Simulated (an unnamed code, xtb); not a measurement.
# Two isomers of C5H8Ge

We compare X, `C#C[C@@H]([GeH3])C=C`, a singlet, with Y, `C=CCC#[C][GeH3]`, a singlet. Both are isolated molecules in the gas phase, relaxed with B3LYP-D3(BJ)/def2-SVP; the shapes shown needn't be the lowest conformers.

X (Å):

```yaml
atoms:
  - { symbol: C, position_ang: [0.6034, 0.0635, -0.8284] }
  - { symbol: C, position_ang: [-0.2309, -0.3797, -0.0682] }
  - { symbol: C, position_ang: [-1.2368, -0.8634, 0.8624] }
  - { symbol: C, position_ang: [-2.6126, -1.0747, 0.2846] }
  - { symbol: C, position_ang: [-3.0339, -0.6648, -0.9148] }
  - { symbol: Ge, position_ang: [-1.3617, 0.4465, 2.3838] }
  - { symbol: H, position_ang: [1.3485, 0.4447, -1.5002] }
  - { symbol: H, position_ang: [-0.8883, -1.8003, 1.3325] }
  - { symbol: H, position_ang: [0.0053, 0.5345, 3.0904] }
  - { symbol: H, position_ang: [-2.4343, -0.0541, 3.3758] }
  - { symbol: H, position_ang: [-1.7670, 1.8148, 1.8097] }
  - { symbol: H, position_ang: [-3.3089, -1.5943, 0.9533] }
  - { symbol: H, position_ang: [-4.0618, -0.8425, -1.2396] }
  - { symbol: H, position_ang: [-2.3646, -0.1456, -1.6064] }
```

Y (Å):

```xyz
14

C     0.6466   -2.3066    1.2508
C    -0.6203   -2.0335    0.9366
C    -1.5078   -1.0838    1.7093
C    -2.0565   -0.0125    0.8764
C    -2.5069    0.8654    0.1618
Ge   -3.2041    2.2431   -0.9480
H     1.1386   -1.8378    2.1095
H     1.2409   -3.0100    0.6615
H    -1.0836   -2.5089    0.0645
H    -0.9469   -0.6486    2.5543
H    -2.3502   -1.6473    2.1539
H    -2.1273    2.6754   -1.9602
H    -4.4399    1.7151   -1.7001
H    -3.6056    3.4451   -0.0733
```

Task: Estimate E(Y) − E(X) at the level CCSD(T)/def2-SVP + ΔMP2/def2-TZVPP.

Result: Calculated at CCSD(T)/def2-SVP + ΔMP2/def2-TZVPP: E(Y) − E(X) = −6.6 kcal/mol, so structure Y lies lower.

Level by level:

```json
{"level": "GFN2-xTB", "geometry": "GFN2-xTB", "E(Y) − E(X) (kcal/mol)": "−7.4", "departure from the last row (kcal/mol)": "−0.8", "job, with rough time for the two": "optimisation"}
{"level": "HF/STO-3G", "geometry": "GFN2-xTB", "E(Y) − E(X) (kcal/mol)": "−17.9", "departure from the last row (kcal/mol)": "−11.3", "job, with rough time for the two": "single point, 1.1 s"}
{"level": "r2SCAN-D4/def2-SVP", "geometry": "GFN2-xTB", "E(Y) − E(X) (kcal/mol)": "−6.9", "departure from the last row (kcal/mol)": "−0.3", "job, with rough time for the two": "single point, 5.8 s"}
{"level": "B3LYP-D3(BJ)/def2-SVP", "geometry": "B3LYP-D3(BJ)/def2-SVP", "E(Y) − E(X) (kcal/mol)": "−5.9", "departure from the last row (kcal/mol)": "+0.8", "job, with rough time for the two": "optimisation, 2 min"}
{"level": "HF/def2-SVP", "geometry": "B3LYP-D3(BJ)/def2-SVP", "E(Y) − E(X) (kcal/mol)": "−11.1", "departure from the last row (kcal/mol)": "−4.5", "job, with rough time for the two": "part of the CCSD(T) run"}
{"level": "MP2/def2-SVP", "geometry": "B3LYP-D3(BJ)/def2-SVP", "E(Y) − E(X) (kcal/mol)": "−6.9", "departure from the last row (kcal/mol)": "−0.3", "job, with rough time for the two": "part of the CCSD(T) run"}
{"level": "CCSD(T)/def2-SVP", "geometry": "B3LYP-D3(BJ)/def2-SVP", "E(Y) − E(X) (kcal/mol)": "−7.7", "departure from the last row (kcal/mol)": "−1.1", "job, with rough time for the two": "single point"}
{"level": "CCSD(T)/def2-SVP + ΔMP2/def2-TZVPP", "geometry": "B3LYP-D3(BJ)/def2-SVP", "E(Y) − E(X) (kcal/mol)": "−6.6", "departure from the last row (kcal/mol)": "", "job, with rough time for the two": "single point, 1.8 min"}
```

As drawn, both hold the same kinds of bond in the same numbers.

The levels shown agree on the order. The largest departure from CCSD(T)/def2-SVP + ΔMP2/def2-TZVPP is that of HF/STO-3G, 11.3 kcal/mol. A small imaginary or near-zero mode remains, so no thermal terms are given. The last row adds to CCSD(T) the change of the MP2 difference between the two basis sets, here +1.1 kcal/mol.

The correlated steps freeze 14 core orbitals; the filled d shell of Ge is correlated, in a basis made for valence electrons. Run with the unnamed code, xtb 6.7.1; the last row on 2 threads of Intel(R) Xeon(R) Platinum 8259CL CPU @ 2.50GHz (Skylake/Cascade Lake) on a shared host.
